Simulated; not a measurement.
Calculated with an electronic-structure code (gas phase, PBE0-D4/def2-TZVP geometries, no zero-point term in ΔE). CCSD(T)/CBS adds triple-zeta CCSD(T) − MP2 to the extrapolated MP2 energy (def2 sets, frozen cores). This one scheme is used for every species. Functionals use def2-TZVPP. For V outer-core shells are correlated without core-valence functions, which leaves a few kJ/mol of doubt a bond. Scalar relativity is left out up to krypton. One conformer a species, not always the lowest.

Consider the ligand exchange at a V–O bond: `[O]=[V]([OH])([OH])[F]` + CH₃OH → `C[O][V](=[O])([OH])[F]` + H₂O.

```csv
level,ΔE (kJ/mol),difference from CCSD(T)/CBS
B97M-V,-17.6,4.8
ωB97X-V,-14.2,8.2
ωB97M-V,-14.1,8.3
PBE-QIDH,-19.1,3.3
r2SCAN,-17.3,5.1
r2SCANh,-16.5,5.9
CCSD(T)/def2-TZVPP,-20.3,2.1
HF/def2-QZVPP,-8.5,13.9
MP2/def2-QZVPP,-27.7,-5.3
CCSD/CBS(def2),-18.4,4.0
CCSD(T)/CBS,-22.4,0
```

Question: What do rigid-rotor, harmonic-oscillator terms from PBE0-D4/def2-TZVP frequencies (298.15 K, 1 bar) make of the CCSD(T)/CBS value? (Estimate.)

Answer: Computed: ΔZPE = -3.9 kJ/mol, ΔH = -23.0 kJ/mol, ΔS = -6 J/(mol·K), ΔG = -21.2 kJ/mol.

Largest T1 diagnostic among the species: 0.032, so the coupled-cluster value is less sure than usual.

In def2-TZVPP, CCSD(T) changes the Hartree–Fock value by −12.2 kJ/mol (the triples alone add −4.0 kJ/mol) and MP2 changes it by −18.3 kJ/mol. The D4 term adds −4.1 kJ/mol with B3LYP and −2.5 kJ/mol with PBE0; it sums over pairs of atoms, weighted by their polarisabilities, and B3LYP, whose exchange is more repulsive, gets the larger term.

B3LYP here is the variant with VWN-RPA as its local correlation; programs differ in this.

CCSD(T)/CBS has its own doubt, a few kJ/mol and more with outer-core shells, so smaller differences from it don't rank the levels.

Wall times of runs on species here (3 to 10 atoms): PBE0-D4/def2-TZVPP single point (4 runs), 0.2 to 4.7 s each on 2 to 4 threads, plus one NVIDIA H100 GPU for one of the runs; PBE0-D4/def2-TZVP vibrational analysis (4 runs), 0.8 to 99 s each on 2 to 4 threads, plus one NVIDIA H100 GPU for one of the runs. The processor was AMD EPYC 7R13 (where recorded). Some hosts and some GPUs were shared with other jobs. The program was a development build.
